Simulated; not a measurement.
All-electron atom: Md+ in [Rn] 5f13 7s1.

Method: non-relativistic Kohn-Sham, PBE, spin-polarised, spherical densities, point nucleus; open shells are filled with parallel spins first (spin-orbit coupling, left out, can overturn this in heavy ions); relativity is left out, which matters for an element this heavy; computed with a radial shooting solver on a logarithmic mesh with Libxc functionals.

Energy parts (hartree):
| part | energy |
|---|---|
| total | -32035.7534 |
| kinetic | 32029.8745 |
| electron-nucleus | -76020.4779 |
| Hartree | 12463.0676 |
| exchange-correlation | -508.2176 |

Orbitals (lengths in bohr, moments of r in powers of bohr; r(max) is where P^2 peaks):
| orbital | occ. | eigenvalue (hartree) | <1/r> | r(max) | <r> |
|---|---|---|---|---|---|
| 1s up | 1 | -4481.486 | 100.4 | 0.009938 | 0.01496 |
| 1s down | 1 | -4481.486 | 100.4 | 0.009938 | 0.01496 |
| 2s up | 1 | -792.0274 | 23.91 | 0.05363 | 0.06240 |
| 2s down | 1 | -792.0267 | 23.91 | 0.05363 | 0.06240 |
| 2p up | 3 | -768.7473 | 23.97 | 0.04146 | 0.05256 |
| 2p down | 3 | -768.7468 | 23.97 | 0.04146 | 0.05256 |
| 3s up | 1 | -205.6307 | 9.496 | 0.1441 | 0.1542 |
| 3s down | 1 | -205.6230 | 9.496 | 0.1441 | 0.1542 |
| 3p up | 3 | -193.9997 | 9.467 | 0.1347 | 0.1459 |
| 3p down | 3 | -193.9925 | 9.467 | 0.1347 | 0.1459 |
| 3d up | 5 | -172.2644 | 9.430 | 0.1046 | 0.1259 |
| 3d down | 5 | -172.2591 | 9.431 | 0.1046 | 0.1259 |
| 4s up | 1 | -54.28973 | 4.383 | 0.3105 | 0.3236 |
| 4s down | 1 | -54.28669 | 4.383 | 0.3105 | 0.3236 |
| 4p up | 3 | -48.73775 | 4.313 | 0.3063 | 0.3215 |
| 4p down | 3 | -48.73451 | 4.313 | 0.3063 | 0.3215 |
| 4d up | 5 | -38.33643 | 4.177 | 0.2926 | 0.3145 |
| 4d down | 5 | -38.33259 | 4.177 | 0.2926 | 0.3145 |
| 4f up | 7 | -23.77730 | 3.973 | 0.2437 | 0.2954 |
| 4f down | 7 | -23.77132 | 3.973 | 0.2437 | 0.2953 |
| 5s up | 1 | -11.91084 | 2.092 | 0.6229 | 0.6523 |
| 5s down | 1 | -11.88776 | 2.092 | 0.6228 | 0.6521 |
| 5p up | 3 | -9.63311 | 2.003 | 0.6372 | 0.6746 |
| 5p down | 3 | -9.60944 | 2.004 | 0.6370 | 0.6744 |
| 5d up | 5 | -5.57960 | 1.805 | 0.6712 | 0.7341 |
| 5d down | 5 | -5.55491 | 1.806 | 0.6710 | 0.7340 |
| 5f up | 7 | -0.77717 | 1.331 | 0.7740 | 0.9949 |
| 5f down | 6 | -0.75346 | 1.330 | 0.7739 | 0.9970 |
| 6s up | 1 | -1.68833 | 0.8558 | 1.348 | 1.502 |
| 6s down | 1 | -1.67289 | 0.8542 | 1.350 | 1.504 |
| 6p up | 3 | -1.07919 | 0.7484 | 1.480 | 1.705 |
| 6p down | 3 | -1.06515 | 0.7477 | 1.483 | 1.705 |
| 6d up | 0 | -0.28531 | 0.4547 | 2.095 | 2.819 |
| 6d down | 0 | -0.26505 | 0.4681 | 2.071 | 2.716 |
| 7s up | 1 | -0.30218 | 0.2984 | 3.659 | 4.121 |
| 7p up | 0 | -0.20435 | 0.2436 | 4.412 | 5.035 |

The highest occupied level is 7s up at -8.223 eV. The density falls to 0.001 e/bohr^3 at r = 4.59 bohr. Virial ratio -V/T = 2.00018.

The run behind this took 0.35 s of wall time on one thread (processor not recorded).
